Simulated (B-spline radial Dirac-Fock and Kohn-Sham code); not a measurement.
**Cm²⁺: photoemission with Cu Kα (8047.8 eV) photons**

System: Cm²⁺, configuration [Rn] 5f8.

Method: the independent-particle Dirac-Slater model, thresholds from Dirac-Fock. Computed with a radial B-spline solver. The asymmetry parameter β is from the dipole term alone. Kinetic energies are from the vacuum level. Open shells are spread statistically over j, without multiplet splitting.

```
subshell  electrons  binding (eV)  kinetic (eV)  σ (kb)     β
      3s          2        6362.8        1685.0    7.47  1.70
   3p1/2          2        5964.2        2083.6    11.3  1.42
   3p3/2          4        4864.2        3183.6    25.6  1.51
   3d3/2          4        4244.5        3803.3    26.3  1.24
   3d5/2          6        4029.5        4018.3    34.0  1.24
      4s          2        1709.0        6338.8    2.59  1.77
   4p1/2          2        1526.4        6521.4    3.42  1.68
   4p3/2          4        1230.9        6816.9    6.81  1.73
   4d3/2          4         941.8        7106.0    5.43  1.42
   4d5/2          6         888.3        7159.5    7.01  1.31
   4f5/2          6         505.8        7542.0    1.43  0.94
   4f7/2          8         491.8        7556.0    1.72  0.90
      5s          2         407.0        7640.8   0.730  1.78
   5p1/2          2         332.1        7715.7   0.888  1.71
   5p3/2          4         259.9        7787.9    1.69  1.76
   5d3/2          4         147.7        7900.1    1.10  1.44
   5d5/2          6         136.8        7911.0    1.40  1.31
   5f5/2       3.43         20.87        8026.9  0.0917  0.93
   5f7/2       4.57         19.53        8028.3   0.107  0.88
      6s          2         74.60        7973.2   0.149  1.78
   6p1/2          2         50.75        7997.1   0.153  1.72
   6p3/2          4         38.80        8009.0   0.258  1.77
```

Branching ratios of the spin-orbit partners (statistical value in brackets): 3p 2.26 (2.00), 3d 1.29 (1.50), 4p 1.99 (2.00), 4d 1.29 (1.50), 4f 1.20 (1.33), 5p 1.90 (2.00), 5d 1.27 (1.50), 5f 1.17 (1.33), 6p 1.69 (2.00).
